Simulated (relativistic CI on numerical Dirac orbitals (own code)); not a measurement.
Md²⁺: what numerical and physical settings do to a radial Dirac CI calculation

Reference input:

```
atom Md  Z=101  charge=2  electrons=99
nucleus A=258  rms_radius_fm=5.8921
hamiltonian dirac-coulomb  breit=on  qed=on  c_scale=1
orbitals kli  potential=per-configuration
slater_scale 1
correlation none
mixing on
grid step=0.0125 r_max=107.9
scf mixing=0.4 start=green max_iterations=150 tolerance=2e-08 node_fill=0.05
configurations
  [Rn] 5f13
  [Rn] 5f12 7s
  [Rn] 5f12 6d
  [Rn] 5f12 7p
  [Rn] 5f11 7s2
end
```

Computed lowest total energy -35700.95262 Ha, first excitation 16052.9 cm⁻¹, 64 SCF steps. Runs with settings changed; * marks those that are bad on purpose (the QED terms keep the true α when c is scaled):

```
                                                                               Changed    Outcome  Lowest level    ΔE (Ha)  First excitation (cm⁻¹)  SCF steps  Message
                                                                    speed of light × 2  converged   5f¹³ ²F°7/2       2970                   4670.3         63         
node fill of the KLI weights 0.5, end of the grid at 161.85 bohr, start potential bare  converged   5f¹³ ²F°7/2     0.0566                  15170.3        130         
                                    grid step 0.04, QED terms off, speed of light × 10  converged   5f¹³ ²F°7/2       3650                    192.3         61         
                                   start potential bare, end of the grid at 75.53 bohr  converged   5f¹³ ²F°7/2   1.31e-08                  16052.9        125         
                                                                    SCF mixing 0.001 *  converged   5f¹³ ²F°7/2  -1.58e-08                  16052.9        172         
                                                           nuclear radius 58.9206 fm *  converged   5f¹³ ²F°7/2        780                  16279.0         65
```

With so few configurations and no correlation, terms lie too far apart (by 10 to 50 % near neutrality), their order can be wrong, and levels of other configurations are missing.
